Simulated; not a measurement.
Yb3+, configuration [Kr] 4d10 4f13 5s2 5p5.5 5d0.5 (fractional occupations, a model configuration). Method: scalar-relativistic Kohn-Sham, XLYP, spin-polarised, spherical densities, point nucleus; open shells are filled with parallel spins first (spin-orbit coupling, left out, can overturn this in heavy ions); computed with a radial shooting solver on a logarithmic mesh with Libxc functionals.

Normalised radial functions P(r) = r R(r), r in bohr:

```
   r/bohr * 5p up, o 4f up, + 5d up (the largest magnitude, 1.18, reaches the edge; | marks zero, & curves that meet)
 0.001479                             &
 0.001989                             &
 0.002653                             &
 0.003538                             &
 0.004757                             &
 0.006345                             &*
  0.00853                             &*
  0.01138                             & *
   0.0153                             & *
   0.0204                             &  *
  0.02743                             o+  *
  0.03658                             o+   *
  0.04879                             o +  *
   0.0656                             |o &
   0.0875                            *| o +
   0.1176                        *    |   o+
   0.1569                     *       |   +   o
   0.2109                         *   |+            o
   0.2814                          +  |   *               o
   0.3783                      +      |          *              o
   0.5045                       +     |       *                  o
   0.6729                         *  +|                       o
   0.9047            *                |       +          o
    1.207      *                      |            o+
    1.622           *                 |      o         +
    2.164                   *         |  o            +
    2.909                          *  |o        +
     3.88                            *o    +
    5.217                             &+
    6.958                             &
```

5p up: eigenvalue -58.644 eV, 3 radial nodes at r = 0.0847, 0.247, 0.621 bohr, <r> = 1.38 bohr, 90 % of the charge inside 2.02 bohr. 4f up: eigenvalue -37.887 eV, 0 radial nodes, <r> = 0.729 bohr, 90 % of the charge inside 1.25 bohr. 5d up: eigenvalue -26.285 eV, 2 radial nodes at r = 0.228, 0.695 bohr, <r> = 2.04 bohr, 90 % of the charge inside 3.10 bohr.

Timing: the run behind this needed 0.33 s of wall time on one thread (processor not recorded).
